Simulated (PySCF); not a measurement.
A GIAO shielding run with PySCF 2.14.0 with density-fitted response routines (density fitting, non-relativistic, gas phase) on SMILES [SiH3]P1CCCCCC1, C$_{6}$H$_{15}$PSi:

```
$ OMP_NUM_THREADS=1 python probes_run.py task.json out

{"job": {"kind": "nmr", "xc": "PBE0", "basis": "pcSseg-1"}, "charge": 0, "multiplicity": 1}
Si     3.184208     0.115385     0.420966
P      1.016930     0.101972     0.970065
C      0.423442     1.365309    -0.267756
C     -1.043592     1.753952    -0.074364
C     -1.932892     0.597862     0.380447
C     -1.864426    -0.652658    -0.504455
C     -0.966867    -1.747963     0.074297
C      0.524254    -1.428869     0.024334
H      3.818456    -1.013680     1.100138
H      3.455195     0.000515    -1.017754
H      3.747656     1.378293     0.896050
H      1.051663     2.254840    -0.167734
H      0.582166     0.957316    -1.270547
H     -1.109856     2.541574     0.679649
H     -1.425906     2.164575    -1.013177
H     -1.643768     0.324662     1.399524
H     -2.961881     0.963160     0.420525
H     -1.521568    -0.386776    -1.506394
H     -2.869059    -1.069462    -0.608164
H     -1.134431    -2.672498    -0.487245
H     -1.260656    -1.933229     1.110446
H      0.846194    -1.326566    -1.017306
H      1.079986    -2.260730     0.468534
```

Hardware: 1 thread of an Arm Neoverse N1, shared host. The job also computes population analyses, field gradients, ring-centre shieldings.

Question: How large is the calculation?

Answer: 80 electrons, 225 basis functions and 1210 auxiliary functions.

Question: How long does it take, and how much memory does it need?

Answer: 84 s of wall time, with 13 SCF cycles and 4 response iterations; peak memory 0.96 GiB. Times on a shared host scatter by some tens of per cent.
